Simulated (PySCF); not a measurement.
B(H)3(HNMe2) (C2H10BN), SMILES B.CNC (of its parts, which are bonded in the computed structure), neutral, multiplicity 1.

The structure is a stationary point at PBE-D3(BJ)/def2-SVP. The isomer is the one that the SMILES or the coordinates give; other isomers of the formula were not compared.

Computed with PBE/def2-TZVP (PySCF).

The molecule is in vacuum.

Task: Estimate the frontier levels, gap, dipole moment and polarisability. (Estimate from the structure and the level; the computed values follow.)

Result: 
```
Item                                                                                                           Result
---------------------------------------------------------------------------------------------  ----------------------
highest occupied level                                                                                       -6.32 eV
lowest empty level                                                                                           -0.43 eV
orbital gap                                                                                                   5.89 eV
dipole moment                                                                                                  5.15 D
quadrupole, principal values (traceless, Buckingham form, about the centre of nuclear charge)   -8.91, 4.16, 4.75 D·Å
mean static polarisability                                                                       55.4 bohr³ (8.21 Å³)
polarisability, principal values                                                               50.0, 57.4, 58.8 bohr³
```
